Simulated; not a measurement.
Ionisation ladder of thulium, from Tm66+ to Tm68+. Each ion is in the ground configuration listed by NIST, and IE = E(next ion) - E(this ion), with E = 0 for the bare nucleus. All-electron calculation, scalar-relativistic Kohn-Sham, LDA (Slater exchange, VWN5 correlation), spin-polarised, spherical densities, finite nucleus; open shells are filled with parallel spins first (spin-orbit coupling, left out, can overturn this in heavy ions); Fermi nuclear charge, rms radius 5.2256 fm. Program: a radial shooting solver on a logarithmic mesh with Libxc functionals.

Tm66+: configuration [He] 2s1; E (hartree) -5671.7323; IE, Delta-SCF (eV) 16833.1; IE, NIST (eV) 16814.3; kind theory; error (eV) +18.8
Tm67+: configuration [He]; E (hartree) -5053.1262; IE, Delta-SCF (eV) 68104; IE, NIST (eV) 67965.3; kind theory; error (eV) +138.6
Tm68+: configuration 1s1; E (hartree) -2550.3548; IE, Delta-SCF (eV) 69399; IE, NIST (eV) 69387.5; kind theory; error (eV) +11.2

Reference values: NIST Atomic Spectra Database (exp. = measured, semi-emp. = semi-empirical, theory = theoretical value adopted there). The ionisation energy per charge of the ion left behind rises most, in proportion, at Tm67+ ([He]), from 251.24 to 1001.5 eV.

Cost: 3 timed runs behind this took 0.02 to 0.04 s of wall time each, on one thread (processor not recorded).
